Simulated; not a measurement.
Reaction (substitution at a C–O bond): `C[O][Al]([CH3])[NH2]` + `N[SiH](S)Cl` → `CN[SiH](S)Cl` + `[CH3][Al]([NH2])[OH]`

Program: an electronic-structure code. Geometries: PBE0-D4/def2-TZVP. ΔE: electronic, gas phase. CCSD(T)/CBS is the MP2 limit (def2-TZVPP, def2-QZVPP) plus CCSD(T) − MP2 in def2-TZVPP, frozen cores. DFT in def2-TZVPP. B3LYP here is the variant with VWN-RPA as its local correlation; programs differ in this. Each species was taken in one conformer, which may not be the lowest.

| level | ΔE (kJ/mol) |
| --- | --- |
| B3LYP-D4 | -20.4 |
| ωB97X-V | -20.9 |
| B2PLYP | -20.3 |
| PBE | -20.8 |
| PBE0 | -21.1 |
| MP2/def2-QZVPP | -28.9 |
| HF/CBS(def2) | -12.1 |
| CCSD/CBS(def2) | -24.5 |

(1) What does CCSD(T)/CBS give? (An estimate is asked.)

Largest T1 diagnostic among the species: 0.011.

Results:

(1) The program gave: -25.8 kJ/mol. The listed levels differ from it by 5.4, 4.9, 5.5, 5.0, 4.7, -3.1, 13.7, 1.3 kJ/mol.

In def2-TZVPP, CCSD(T) changes the Hartree–Fock value by −11.6 kJ/mol (the triples alone add −1.3 kJ/mol) and MP2 changes it by −15.6 kJ/mol. The D4 term adds −3.8 kJ/mol with B3LYP and −2.1 kJ/mol with PBE0; it sums over pairs of atoms, weighted by their polarisabilities, and B3LYP, whose exchange is more repulsive, gets the larger term.

CCSD(T)/CBS has its own doubt, a few kJ/mol and more with outer-core shells, so smaller differences from it don't rank the levels.

Wall-clock times of runs on species here (8 to 13 atoms): PBE0-D4/def2-TZVPP single point (4 runs), 2.8 to 4.2 s each; wB97X-V/def2-TZVPP single point (4 runs), 7.5 to 11 s each; PBE0-D4/def2-TZVP relaxation (4 runs), 21 to 65 s each; CCSD(T)/def2-TZVPP single point (4 runs), 60 s to 3.7 min each. They ran on 2 to 4 threads of Arm Neoverse V1 or Arm Neoverse V2 (where recorded). Some hosts were shared, so the times are rough. The program was a development build.
